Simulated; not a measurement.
Several starts with the same atoms were relaxed. Ge(OH)4, drawn as [OH][Ge]([OH])([OH])[OH]. Multiplicity 1 throughout.

Start A:

```xyz
9

O      0.4449     1.4328    -0.7228
Ge     0.0131     0.0484     0.2077
O     -1.1602     0.3671     1.4283
O     -0.6712    -1.1172    -0.8625
O      1.4495    -0.4848     0.9852
H     -0.1869     1.7160    -1.3806
H     -2.0716     0.2635     1.1592
H     -0.0503    -1.7304    -1.2529
H      2.2327    -0.4953     0.4382
```
Charge 0, spin multiplicity 1.

The numbers are results of B3LYP (VWN5)/def2-TZVP, restricted, not measurements.

```
                                                         start                                                                                                          first stationary point  final structure  point group; torsions O1-Ge2-O3-H7, O1-Ge2-O4-H8 (°)  ΔE (kcal/mol)
-  -----------------------------------------------------------  ------------------------------------------------------------------------------------------------------------------------------  ---------------  ----------------------------------------------------  -------------
A   torsions set: O1-Ge2-O3-H7 = 90 deg, O1-Ge2-O4-H8 = 90 deg                                                                                                                         minimum       same bonds                                           S4; 154, 88            0.0
B   torsions set: O1-Ge2-O3-H7 = 120 deg, O1-Ge2-O4-H8 = 0 deg                                                                                                                         minimum       same bonds                                           S4; 154, 88            0.0
C                      reference geometry (rough xTB geometry)                                                                                                                         minimum       same bonds                                         S4; -88, -154            0.0
D                        flat 2D drawing taken as the geometry  first-order saddle (C2v; mode on H; against the end: Ge–O 1.78/1.82 against 1.77 Å; sorted bond angles differing by up to 61°)       same bonds                                            S4; 30, 88            0.0
E  torsions set: O1-Ge2-O3-H7 = 60 deg, O1-Ge2-O4-H8 = 180 deg                                                                                                                         minimum       same bonds                                           C1; 58, 172            1.4
F    torsions set: O1-Ge2-O3-H7 = 60 deg, O1-Ge2-O4-H8 = 0 deg                                                                                                                         minimum       same bonds                                           S4; 154, 88            0.0
G  torsions set: O1-Ge2-O3-H7 = 180 deg, O1-Ge2-O4-H8 = 90 deg                                                                                                                         minimum       same bonds                                           S4; 154, 88            0.0
```

A symmetric start tends to keep its symmetry and may stop on a saddle point; such points were followed down their imaginary modes. ΔE is the electronic energy of the final structure above the lowest one found. Bonds are judged by distance (1.2 times the sum of covalent radii, 1.32 for bridging hydrogen, 1.5 where pieces are held stiffly; atoms across a flat four-ring of two O, N, S or halogen bridges, and doubly bridged s-block atoms, are not joined). A few starts can't show that the lowest structure is among them.
